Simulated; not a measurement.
System: NaLi (charge 0, singlet). 
Structure (B3LYP-D3(BJ)/def2-TZVP minimum search):
SMILES: [Li][Na]
```xyz
2

Li     0.0000     0.0000    -2.2753
Na     0.0000     0.0000     0.6205
```
Charge 0, spin multiplicity 1.

Wanted: vertical ionisation energy (to the doublet state of charge +1; each state is the SCF solution reached for its spin; for the singlet the Hartree-Fock reference is unstable and T1 is 0.019), in eV. Frozen core in correlated methods unless marked; unrestricted references for open shells; no spin-orbit coupling. Non-relativistic. CBS(X,Y): correlation extrapolated as X^-3; Hartree-Fock from the larger set.

```json
[
 {"level": "SVWN5/def2-TZVPD", "program": "unnamed code", "vertical ionisation energy (eV)": "5.31"},
 {"level": "PBE/def2-TZVPD", "program": "unnamed code", "vertical ionisation energy (eV)": "…"},
 {"level": "r2SCAN/def2-TZVPD", "program": "unnamed code", "vertical ionisation energy (eV)": "4.94"},
 {"level": "wB97M-V/def2-TZVPD", "program": "unnamed code", "vertical ionisation energy (eV)": "…"},
 {"level": "CCSD/def2-SVPD", "program": "unnamed code", "vertical ionisation energy (eV)": "4.93"},
 {"level": "CCSD/def2-QZVPPD", "program": "unnamed code", "vertical ionisation energy (eV)": "5.02"},
 {"level": "CCSD(T)/def2-SVPD", "program": "unnamed code", "vertical ionisation energy (eV)": "4.93"},
 {"level": "CCSD(T)/def2-TZVPPD", "program": "unnamed code", "vertical ionisation energy (eV)": "5.02"},
 {"level": "CCSD(T)/CBS(def2-TZVPPD,def2-QZVPPD)", "program": "unnamed code", "vertical ionisation energy (eV)": "…"}
]
```

Task: Complete the blanks.

Result: 
- PBE/def2-TZVPD, vertical ionisation energy (eV): 5.23
- wB97M-V/def2-TZVPD, vertical ionisation energy (eV): 5.28
- CCSD(T)/CBS(def2-TZVPPD,def2-QZVPPD), vertical ionisation energy (eV): 5.04
